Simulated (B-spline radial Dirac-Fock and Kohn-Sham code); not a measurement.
**K-line shifts caused by a second vacancy in Pu⁺**

System: Pu⁺, [Rn] 5f6 7s1.

Level of theory: relaxed Dirac-Fock hole states (ΔSCF) with Breit and QED corrections and a finite nucleus; a radial B-spline solver. Each two-hole energy is an average over J within one jj subconfiguration, not an observable level; in light atoms, where LS coupling holds, the j-resolved values are not observed lines, and for a K spectator the Kα1 hypersatellite is nearly forbidden. The model has no electron correlation.

Lines without a spectator: Kα2 (K-L2) 99514.8 eV, Kα1 (K-L3) 103725.2 eV, Kβ3 (K-M2) 116223.8 eV, Kβ1 (K-M3) 117207.7 eV. Shifts in eV with one spectator hole (a dash: not computed, or left out as unreliable):

```tsv
spectator hole	Kα2	Kα1	Kβ3	Kβ1
K (1s)	+1457.2	+1649.6	+1912.2	+1958.6
L2 (2p1/2)	+208.5	+305.7	–	+520.9
L3 (2p3/2)	+113.4	+141.0	+315.8	–
M2 (3p1/2)	–	+53.2	+88.9	+106.8
M3 (3p3/2)	+19.51	–	+60.4	+64.1
M4 (3d3/2)	+5.50	+3.31	–	–
M5 (3d5/2)	-0.98	+5.00	–	–
```
